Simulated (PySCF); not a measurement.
Someone meant to run PBE0/6-31+G*, IEF-PCM(water) (PySCF) on C₂H₃N, charge +1, doublet, geometry from GFN2-xTB (a state made from the parent by changing its charge; the spin is typed, not shown lowest).

Here is a job for PySCF.
```python
from pyscf import gto, scf, dft, solvent

mol = gto.Mole()
mol.atom = '''
    C    -1.139351    0.022070   -0.008180
    C     0.263300   -0.098708    0.029002
    N     1.398569    0.036153   -0.008276
    H    -1.505635   -0.668273   -0.789615
    H    -1.508476   -0.144114    1.020172
    H    -1.519567    1.019140   -0.297554
'''
mol.basis = '6-31+g*'
mol.charge = 1
mol.spin = 1
mol.verbose = 4
mol.build()

mf = dft.UKS(mol)
mf.xc = 'pbe0'
mf = mf.PCM()
mf.with_solvent.method = 'IEFPCM-SMD'
mf.with_solvent.eps = 78.3553
mf.kernel()
```

It wrote (shortened):

```
DIIS = <class 'pyscf.scf.diis.CDIIS'>
diis_start_cycle = 1
diis_space = 8
diis_damp = 0
SCF conv_tol = 1e-09
SCF conv_tol_grad = None
SCF max_cycles = 50
direct_scf = True
direct_scf_tol = 1e-13
number electrons alpha = 11  beta = 10
XC library pyscf.dft.libxc version 7.1.2
    S. Lehtola, C. Steigemann, M. J. T. Oliveira, and M. A. L. Marques,  SoftwareX 7, 1–5 (2018)
XC functionals = pbe0
    C. Adamo and V. Barone,  J. Chem. Phys. 110, 6158 (1999)
    M. Ernzerhof and G. E. Scuseria,  J. Chem. Phys. 110, 5029 (1999)
radial grids:
    Treutler-Ahlrichs [JCP 102, 346 (1995); DOI:10.1063/1.469408] (M4) radial grids

becke partition: Becke, JCP 88, 2547 (1988); DOI:10.1063/1.454033
pruning grids: <function nwchem_prune>
grids dens level: 3
symmetrized grids: False
atomic radii adjust function: <function treutler_atomic_radii_adjust>
small_rho_cutoff = 0
******** <class 'pyscf.solvent.pcm.PCM'> (In testing) ********

WARN: PCM is an experimental feature. It is still in testing.
Features and APIs may be changed in the future.

lebedev_order = 29 (302 grids per sphere)
eps = 78.3553
frozen = False
Set gradient conv threshold to 3.16228e-05
tot grids = 71568
Traceback (most recent call last):
  File "input.py", line 23, in <module>
  File "<string>", line 2, in kernel
  File "site-packages/pyscf/scf/hf.py", line 2099, in scf
  File "site-packages/pyscf/scf/hf.py", line 132, in kernel
  File "site-packages/pyscf/solvent/_attach_solvent.py", line 88, in get_veff
  File "site-packages/pyscf/solvent/ddcosmo.py", line 764, in kernel
  File "site-packages/pyscf/solvent/pcm.py", line 470, in _get_vind
  File "site-packages/pyscf/solvent/pcm.py", line 445, in build
RuntimeError: Unknown implicit solvent model: IEFPCM-SMD
```

Problem. Diagnose this run.

Solution. The model's name is misspelt. The program stops before any SCF cycle: `RuntimeError: Unknown implicit solvent model: IEFPCM-SMD`. Mend: 'IEF-PCM'.
```diff
 mf = mf.PCM()
-mf.with_solvent.method = 'IEFPCM-SMD'
+mf.with_solvent.method = 'IEF-PCM'
 mf.with_solvent.eps = 78.3553
```
The mended run converges to -132.25513 Eh.
